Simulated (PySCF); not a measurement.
Level of theory: TPSSh-D3(BJ)/def2-TZVP // B3LYP-D3(BJ)/def2-SVP (PySCF 2.14.0). Isolated molecules, 0 K electronic values unless said otherwise. One relaxed conformer stands for a flexible species; it need not be the lowest. Delta-SCF ions had no search for a lower state. 

Reference species (SMILES): `c1ccc(-c2ccccc2)cc1` (C–C–C–C torsion 37°) (neutral, multiplicity 1).

The HOMO is -6.00 eV and the HOMO–LUMO gap comes out as 4.66 eV. The vertical ionisation energy (Delta-SCF) is 7.91 eV and the S1 oscillator strength is 0.000.

Changed species: `c1cnc(-c2ccncc2)cc1` (N–C–C–C torsion 1°) (2 ring CH replaced by N; the reference has parent ring).

### Question
What does the change do to the HOMO, HOMO–LUMO gap, vertical ionisation energy (Delta-SCF) and S1 oscillator strength?

### Answer
the HOMO drops by 0.54 eV, to -6.54 eV; the HOMO–LUMO gap falls by 0.29 eV, to 4.37 eV; the vertical ionisation energy (Delta-SCF) rises by 0.67 eV, to 8.58 eV; the S1 oscillator strength is nearly the same.
